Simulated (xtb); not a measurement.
xtb was given this input:
```
$ xtb mol.xyz --gfn 0 --chrg 1 --etemp 1000 --json

# file mol.xyz
13

C     -0.73167972    -1.14649548     0.58147152
N     -0.32749045     0.16294619     0.12467996
C     -1.27175011     1.22630015     0.36089755
C      0.80219514     0.36526470    -0.45731035
O      1.63846582    -0.60936410    -0.66156684
H     -0.93219996    -1.11495839     1.65241951
H      0.04658152    -1.87864371     0.38168376
H     -1.64787047    -1.44599768     0.07212058
H     -0.90275906     2.17745703    -0.01518407
H     -1.46261890     1.31766064     1.43103265
H     -2.21775428     0.99337170    -0.12983891
H      1.04430255     1.37695391    -0.77701860
H      2.46443317    -0.36197009    -1.10579244
```

Question: What is the computed HOMO-LUMO gap (GFN0-xTB (xtb 6.7.1))?

Answer: 4.56 eV

Question: Estimate the partial charges in atom order that GFN0-xTB returns for this input.

Answer: C1 -0.01, N2 -0.58, C3 -0.06, C4 0.50, O5 -0.48, H6 0.18, H7 0.22, H8 0.18, H9 0.18, H10 0.19, H11 0.19, H12 0.09, H13 0.39

Question: What total energy (a free energy at this electronic temperature) does GFN0-xTB give?

Answer: -15.3410 Eh
